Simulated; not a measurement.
Reactions of CH5BFNSi, SMILES `C=NB(F)[SiH3]`.

Calculated with an electronic-structure code (gas phase, PBE0-D4/def2-TZVP geometries, no zero-point term in ΔE). CCSD(T)/CBS is the MP2 limit (def2-TZVPP, def2-QZVPP) plus CCSD(T) − MP2 in def2-TZVPP, frozen cores. This one scheme is used for every species. Elements past krypton have def2 core potentials. For Br, Sn outer-core shells are correlated without core-valence functions, which leaves a few kJ/mol of doubt a bond. Scalar relativity is left out up to krypton. One conformer a species, not always the lowest.

(1) Order these by ΔE at CCSD(T)/CBS, lowest first. (An estimate is asked.)
A. `C=NB(F)[SiH3]` + `N[SiH](O)Br` → `FB([SiH3])Br` + `C=N[SiH](N)O`
B. `C=NB(F)[SiH3]` + `C=N[SiH](C)Cl` → `C=NB(C)F` + `C=N[SiH]([SiH3])Cl`
C. `C=NB(F)[SiH3]` + `C[SiH3]` → `FB([SiH3])C[SiH3]` + `C=N`
D. `C=NB(F)[SiH3]` + `OC(O)=S` → `OC(=S)O[SiH3]` + `C=NBF`
E. `C=NB(F)[SiH3]` + `[OH][SnH2][OH]` → `[OH][SnH2][O][SiH3]` + `C=NBF`
F. `C=NB(F)[SiH3]` + `CNCO` → `CNB(F)[SiH3]` + `C=NCO`
G. `C=NB(F)[SiH3]` + `N1[SiH2]P1` → `[SiH3]N1[SiH2]P1` + `C=NBF`
H. `C=NB(F)[SiH3]` + `C[O][Al]([OH])[OH]` → `[OH][Al]([OH])[O][SiH3]` + `C=NB(C)F`

Largest T1 diagnostic: 0.016, for `OC(O)=S`.

Answers

(1) H (-56.3 kcal/mol), E (-28.9 kcal/mol), D (-26.8 kcal/mol), G (-21.5 kcal/mol), F (-12.6 kcal/mol), B (-2.5 kcal/mol), A (+14.3 kcal/mol), C (+17.2 kcal/mol).

Wall-clock times of runs on species here (5 to 13 atoms): PBE0-D4/def2-TZVPP single point (22 runs), 0.7 to 4.5 s each on 2 to 4 threads; CCSD(T)/def2-TZVPP single point (22 runs), 2.5 s to 4.4 min each on 2 to 4 threads, plus one NVIDIA H100 GPU for one of the runs. They ran on various AMD EPYC, Arm Neoverse and Intel Xeon processors (where recorded). Some hosts and some GPUs were shared, so the times are rough. The program was a development build.
